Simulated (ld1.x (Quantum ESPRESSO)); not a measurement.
Building the RRKJ potential for Sm (PBE, scalar-relativistic).

The input file (ld1.x (Quantum ESPRESSO) 7.5):

```
&input
   title='Sm', zed=62., rel=1, dft='PBE', iswitch=3,
   config='[Xe] 4f5 5d1 5f-2 6s2 6p0',
   nld=4, rlderiv=4.10, eminld=-2.0, emaxld=5.0, deld=0.02
 /
 &inputp
   pseudotype=2, tm=.false., rho0=0.001, lloc=2,
   nlcc=.false.,
   file_pseudopw='Sm.UPF', file_wfcaegen='ae.wfc', file_wfcncgen='nc.wfc', file_beta='beta', file_chi='chi'
 /
4
6S  1  0   2.00   0.00  2.75  2.75  0.0
6P  2  1   0.00   0.00  3.80  3.80  0.0
5F  4  3  -2.00   0.40  3.40  3.40  0.0
5D  3  2   1.00   0.00  3.10  3.10  0.0
 &test
   configts(1)='5d1 6s2 6p0'
 /
```

Command:

```bash
ld1.x < Sm.in > Sm.out
```

Resulting log (shortened: banner, matrices, multipoles, cross overlaps and the repeated all-electron block are left out):

```
[... start of the log left out ...]

     normalization and overlap integrals

     s(1S/1S) =  1.000000  <r> =   0.0227  <r2> =    0.0007  r(max) =   0.0144
     s(2S/2S) =  1.000000  <r> =   0.0970  <r2> =    0.0111  r(max) =   0.0819
     s(2P/2P) =  1.000000  <r> =   0.0855  <r2> =    0.0089  r(max) =   0.0662
     s(3S/3S) =  1.000000  <r> =   0.2549  <r2> =    0.0743  r(max) =   0.2341
     s(3P/3P) =  1.000000  <r> =   0.2533  <r2> =    0.0744  r(max) =   0.2283
     s(4S/4S) =  1.000000  <r> =   0.5783  <r2> =    0.3773  r(max) =   0.5408
     s(4P/4P) =  1.000000  <r> =   0.6119  <r2> =    0.4257  r(max) =   0.5615
     s(3D/3D) =  1.000000  <r> =   0.2310  <r2> =    0.0628  r(max) =   0.1869
     s(5S/5S) =  1.000000  <r> =   1.3873  <r2> =    2.1637  r(max) =   1.2497
     s(5P/5P) =  1.000000  <r> =   1.6186  <r2> =    2.9754  r(max) =   1.4160
     s(4D/4D) =  1.000000  <r> =   0.6675  <r2> =    0.5167  r(max) =   0.5830
     s(4F/4F) =  1.000000  <r> =   0.9249  <r2> =    1.1280  r(max) =   0.6052
     s(5D/5D) =  1.000000  <r> =   2.8596  <r2> =   10.0661  r(max) =   2.0095
     s(6S/6S) =  1.000000  <r> =   4.0995  <r2> =   19.0865  r(max) =   3.4829
     s(6P/6P) =  1.000000  <r> =   5.7239  <r2> =   37.7718  r(max) =   4.6430

     ------------------------ End of All-electron run ------------------------

     --------------------- Generating NC pseudopotential ---------------------

      Generating local pot.: lloc=2, matching radius rcloc =   3.1000
     Message from routine compute phi:
     negative determinant

      ld=   0.407908 f2ae  0.376295 faenor  0.160172
           0        1260        1259   99.272204250621940

 %%%%%%%%%%%%%%%%%%%%%%%%%%%%%%%%%%%%%%%%%%%%%%%%%%%%%%%%%%%%%%%%%%%%%%%%%%%%%%
     Error in routine compute_chi (1):
     n is too large
 %%%%%%%%%%%%%%%%%%%%%%%%%%%%%%%%%%%%%%%%%%%%%%%%%%%%%%%%%%%%%%%%%%%%%%%%%%%%%%

     stopping ...
```

The run stopped because the Bessel-function wave could not be built (negative determinant in compute_phi), and the routine for χ then failed on it.

The run took about 0.18 s on one core of a shared server CPU.
